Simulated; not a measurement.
The numbers below are computed, except where a source is named.
Mo4+, 38 electrons, occupied as [Kr] 4d1 5s1 (not the ground configuration).

Code: a radial shooting solver on a logarithmic mesh with Libxc functionals. Model: scalar-relativistic Kohn-Sham, PBE, spin-polarised, spherical densities, finite nucleus; open shells are filled with parallel spins first (spin-orbit coupling, left out, can overturn this in heavy ions); Fermi nuclear charge, rms radius 4.4091 fm.

Energy parts (eV):
part                       energy
total                 -110068.630
kinetic                113495.020
electron-nucleus      -263236.734
Hartree                 42985.758
exchange-correlation    -3312.676

Orbitals (lengths in bohr, moments of r in powers of bohr; <r^-3> diverges for s and p1/2; r(max) is where P^2 peaks):
| orbital | occ. | eigenvalue (eV) | <r> | <r^-3> | r(max) | <1/r> |
|---|---|---|---|---|---|---|
| 1s up | 1 | -19876.45 | 0.03517 | - | 0.02287 | 43.55 |
| 1s down | 1 | -19876.41 | 0.03517 | - | 0.02287 | 43.55 |
| 2s up | 1 | -2854.933 | 0.1537 | - | 0.1296 | 9.804 |
| 2s down | 1 | -2854.743 | 0.1537 | - | 0.1296 | 9.805 |
| 2p up | 3 | -2558.077 | 0.1340 | 2551 | 0.1036 | 9.532 |
| 2p down | 3 | -2557.927 | 0.1339 | 2551 | 0.1036 | 9.532 |
| 3s up | 1 | -531.0951 | 0.4287 | - | 0.3835 | 3.367 |
| 3s down | 1 | -530.9603 | 0.4287 | - | 0.3835 | 3.367 |
| 3p up | 3 | -433.8231 | 0.4303 | 425.1 | 0.3770 | 3.203 |
| 3p down | 3 | -433.6742 | 0.4303 | 425.0 | 0.3770 | 3.203 |
| 3d up | 5 | -275.6927 | 0.4147 | 56.50 | 0.3223 | 2.971 |
| 3d down | 5 | -275.4882 | 0.4146 | 56.51 | 0.3224 | 2.972 |
| 4s up | 1 | -116.5368 | 1.081 | - | 0.9806 | 1.260 |
| 4s down | 1 | -115.4462 | 1.078 | - | 0.9791 | 1.264 |
| 4p up | 3 | -89.6673 | 1.183 | 66.18 | 1.054 | 1.135 |
| 4p down | 3 | -88.4545 | 1.178 | 66.92 | 1.051 | 1.140 |
| 4d up | 1 | -50.6575 | 1.482 | 5.945 | 1.254 | 0.8833 |
| 4d down | 0 | -49.1761 | 1.471 | 6.072 | 1.246 | 0.8908 |
| 5s up | 1 | -39.3228 | 2.461 | - | 2.307 | 0.5359 |
| 5s down | 0 | -37.4310 | 2.446 | - | 2.300 | 0.5389 |

The highest occupied level is 5s up at -39.323 eV. The configuration is held as typed, so some empty levels lie below it. Spin moment in Bohr magnetons: 2. The density falls to 0.001 e/bohr^3 at r = 3.60 bohr. Summed over all electrons, <r^2> = 25.40 bohr^2, which gives a Langevin (diamagnetic) susceptibility term of -20.1 x 10^-6 cm^3/mol. The spin density at the nucleus is 28.04 e/bohr^3 (1s 0.13, 2s -0.24, 3s 0.13, 4s -1.14, 5s 29.15). The electron density at the nucleus is 9.272e+04 e/bohr^3 (large components only).

Cost: the run behind this took 0.4 s (wall time) on one thread (processor not recorded).
